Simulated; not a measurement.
Values are calculated unless marked as measured or tabulated.
All-electron atom: neutral thallium in [Hg] 6p1.

Level of theory: scalar-relativistic Kohn-Sham, PBEsol, spin-unpolarised, spherical densities, finite nucleus; Fermi nuclear charge, rms radius 5.4759 fm (a radial shooting solver on a logarithmic mesh with Libxc functionals).

Energy parts (hartree):
total: -20235.2234
kinetic: 22774.6916
electron-nucleus: -50456.9854
Hartree: 7819.8529
exchange-correlation: -372.7824

Orbitals (lengths in bohr, moments of r in powers of bohr; r(max) is where P^2 peaks):
orbital	occ.	eigenvalue (hartree)	r(max)
1s	2	-3143.944	0.01004
2s	2	-559.8379	0.05817
2p	6	-481.7680	0.04833
3s	2	-133.6250	0.1640
3p	6	-111.1429	0.1638
3d	10	-87.78532	0.1334
4s	2	-29.80836	0.3690
4p	6	-22.43460	0.3891
4d	10	-13.77628	0.3955
5s	2	-4.81189	0.8076
4f	14	-4.19284	0.3578
5p	6	-2.79648	0.9041
5d	10	-0.56905	1.115
6s	2	-0.35234	2.072
6p	1	-0.08683	2.901

The highest occupied level is 6p at -2.363 eV. For comparison, the ionisation energy in NIST's Atomic Spectra Database is 6.108 eV (measured). In exact Kohn-Sham theory the highest level is minus the ionisation energy, but local and semilocal functionals leave it too shallow, through self-interaction and a potential that decays too fast; potentials with the right tail come closer. Summed over all electrons, <r^2> = 70.66 bohr^2, which gives a Langevin (diamagnetic) susceptibility term of -56 x 10^-6 cm^3/mol. The density falls to 0.001 e/bohr^3 at r = 4.58 bohr.

Beside tabulated values, note that spin-unpolarised runs miss the spin-polarisation part of the exchange energy of open shells, and scalar-relativistic runs lack spin-orbit coupling.

The calculation behind this took 0.22 s on one thread (processor not recorded).
